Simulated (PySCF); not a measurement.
The aim was a calculation of C2H4N3 (SMILES c1nc[nH+][nH]1), charge +1, singlet, geometry from GFN2-xTB with DF-MP2/def2-SVP in PySCF.

Input for PySCF:
```python
from pyscf import gto, scf, mp

mol = gto.Mole()
mol.atom = '''
    C    -0.711303   -0.883900   -0.082330
    N     0.588846   -1.051919   -0.206875
    C     1.126920    0.141440   -0.063686
    N     0.178708    1.058480    0.149656
    N    -0.996727    0.402836    0.137734
    H    -1.437737   -1.673071   -0.148906
    H     2.180950    0.345391   -0.112203
    H     0.261600    2.059602    0.297736
    H    -1.894301    0.857065    0.275870
'''
mol.basis = 'def2-svp'
mol.charge = 1
mol.spin = 0
mol.verbose = 4
mol.build()

mf = scf.RHF(mol)
mf = mf.density_fit(auxbasis='def2-universal-jkfit')
mf.kernel()

pt = mp.MP2(mf, frozen=5)
pt.kernel()
print('E(MP2) = %.10f' % pt.e_corr)
```

The log (banner, timings and long lists left out):

```
PySCF version 2.14.0

[INPUT] verbose = 4
[INPUT] num. atoms = 9
[INPUT] num. electrons = 36
[INPUT] charge = 1
[INPUT] spin (= nelec alpha-beta = 2S) = 0
[INPUT] symmetry False subgroup None
[INPUT] Mole.unit = angstrom
[INPUT] Symbol           X                Y                Z      unit          X                Y                Z       unit  Magmom
[INPUT]  1 C     -0.711303000000  -0.883900000000  -0.082330000000 AA   -1.344167861582  -1.670328921503  -0.155581151835 Bohr   0.0
[INPUT]  2 N      0.588846000000  -1.051919000000  -0.206875000000 AA    1.112757669546  -1.987838815226  -0.390937092019 Bohr   0.0
[INPUT]  3 C      1.126920000000   0.141440000000  -0.063686000000 AA    2.129570164295   0.267282863058  -0.120349097969 Bohr   0.0
[INPUT]  4 N      0.178708000000   1.058480000000   0.149656000000 AA    0.337709176269   2.000237308330   0.282808852898 Bohr   0.0
[INPUT]  5 N     -0.996727000000   0.402836000000   0.137734000000 AA   -1.883541050959   0.761249713115   0.260279538041 Bohr   0.0
[INPUT]  6 H     -1.437737000000  -1.673071000000  -0.148906000000 AA   -2.716929169154  -3.161645976952  -0.281391558304 Bohr   0.0
[INPUT]  7 H      2.180950000000   0.345391000000  -0.112203000000 AA    4.121398191370   0.652694395890  -0.212032940355 Bohr   0.0
[INPUT]  8 H      0.261600000000   2.059602000000   0.297736000000 AA    0.494352354186   3.892083705606   0.562639497424 Bohr   0.0
[INPUT]  9 H     -1.894301000000   0.857065000000   0.275870000000 AA   -3.579710087490   1.619618120950   0.521318745984 Bohr   0.0

nuclear repulsion = 176.218255074035
number of shells = 42
number of NR pGTOs = 148
number of NR cGTOs = 90
basis = def2-svp
ecp = {}

******** <class 'pyscf.df.df_jk.DFRHF'> ********
method = DFRHF
initial guess = minao
damping factor = 0
level_shift factor = 0
DIIS = <class 'pyscf.scf.diis.CDIIS'>
diis_start_cycle = 1
diis_space = 8
diis_damp = 0
SCF conv_tol = 1e-09
SCF conv_tol_grad = None
SCF max_cycles = 50
direct_scf = False
Set gradient conv threshold to 3.16228e-05
Initial guess from minao.
******** <class 'pyscf.df.df.DF'> ********
auxbasis = def2-universal-jkfit
init E= -242.876432317911
  HOMO = -0.244467201453626  LUMO = 0.0701578299635495  gap/eV = 8.56138
cycle= 1 E= -240.810037379027  delta_E= 2.07  |g|= 0.729  |ddm|= 3.16
  HOMO = -0.644480338273386  LUMO = -0.191278226951213  gap/eV = 12.33226
cycle= 2 E= -240.921674881246  delta_E= -0.112  |g|= 0.442  |ddm|= 0.916
  HOMO = -0.658476655540096  LUMO = -0.114275168283908  gap/eV = 14.80848
cycle= 3 E= -240.961631747871  delta_E= -0.04  |g|= 0.0817  |ddm|= 0.361
  HOMO = -0.651934497801044  LUMO = -0.0988815890873234  gap/eV = 15.04934
cycle= 4 E= -240.963878785833  delta_E= -0.00225  |g|= 0.0307  |ddm|= 0.126
  HOMO = -0.654766188634088  LUMO = -0.102693107772667  gap/eV = 15.02267
cycle= 5 E= -240.964176994933  delta_E= -0.000298  |g|= 0.00664  |ddm|= 0.0409
  HOMO = -0.654873104973133  LUMO = -0.102751288902287  gap/eV = 15.02400
cycle= 6 E= -240.964215377911  delta_E= -3.84e-05  |g|= 0.00321  |ddm|= 0.0167
  HOMO = -0.654864805454026  LUMO = -0.102757204930476  gap/eV = 15.02361
cycle= 7 E= -240.964223477603  delta_E= -8.1e-06  |g|= 0.000734  |ddm|= 0.00841
  HOMO = -0.654920284380713  LUMO = -0.102765748220583  gap/eV = 15.02489
cycle= 8 E= -240.964223989369  delta_E= -5.12e-07  |g|= 0.000307  |ddm|= 0.00183
  HOMO = -0.654916792543651  LUMO = -0.102759189366163  gap/eV = 15.02497
cycle= 9 E= -240.964224032642  delta_E= -4.33e-08  |g|= 9.97e-05  |ddm|= 0.000477
  HOMO = -0.654920911438006  LUMO = -0.102753726682465  gap/eV = 15.02523
cycle= 10 E= -240.964224041167  delta_E= -8.53e-09  |g|= 3.24e-05  |ddm|= 0.000242
  HOMO = -0.654922834582909  LUMO = -0.102752824392425  gap/eV = 15.02531
cycle= 11 E= -240.964224041886  delta_E= -7.18e-10  |g|= 3.96e-06  |ddm|= 7.72e-05
  HOMO = -0.6549220782148  LUMO = -0.102752086695991  gap/eV = 15.02531
Extra cycle  E= -240.964224041893  delta_E= -7.33e-12  |g|= 1.75e-06  |ddm|= 7.26e-06
converged SCF energy = -240.964224041893

******** <class 'pyscf.mp.dfmp2.DFRMP2'> ********
nocc = 13, nmo = 85
frozen orbitals 5
E(DFRMP2) = -241.698328909024  E_corr = -0.734104867131114
E(SCS-DFRMP2) = -241.675924161906  E_corr = -0.711700120012952
E_corr(same-spin) = -0.195260446781981
E_corr(oppo-spin) = -0.538844420349132
E(MP2) = -0.7341048671
```

### Question
Why isn't this the intended calculation, and what should change?

### Answer
pt.e_corr was printed as the total energy. The run ends without an error and prints the correlation energy, -0.73410 Eh, under the name of the total, which is -241.69833 Eh. Mend: pt.e_tot.
```diff
 pt.kernel()
-print('E(MP2) = %.10f' % pt.e_corr)
+print('E(MP2) = %.10f' % pt.e_tot)
```
